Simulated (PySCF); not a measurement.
PySCF input:

```python
from pyscf import gto, scf, dft

mol = gto.M(
    atom='''
    N     0.17179256    0.21719815    0.17938509
    H    -0.29166902   -0.45401269    0.77957238
    H    -0.53335689    0.68929411   -0.37327670
    H     0.78301799   -0.28839223   -0.45016018
    H    -1.16053999   -1.46727622   -1.21183115
    ''',
    basis='def2-tzvpd',
    charge=0,
    spin=1,
    verbose=4,
)

mf = dft.UKS(mol, xc='mn15').density_fit(auxbasis='def2-universal-jkfit')
mf.grids.level = 4
mf.conv_tol = 1e-9
mf.max_cycle = 100
mf.max_memory = 1500
mf.kernel()
if not mf.converged:
    mf = mf.newton()
    mf.kernel(mf.make_rdm1())
for _ in range(2):
    mo, _, stable, _ = mf.stability(return_status=True)
    if stable:
        break
    mf.kernel(mf.make_rdm1(mo, mf.mo_occ))
mf.analyze()
```

Which total energy does the run end on?

-57.00856 Eh (MN15/def2-TZVPD).
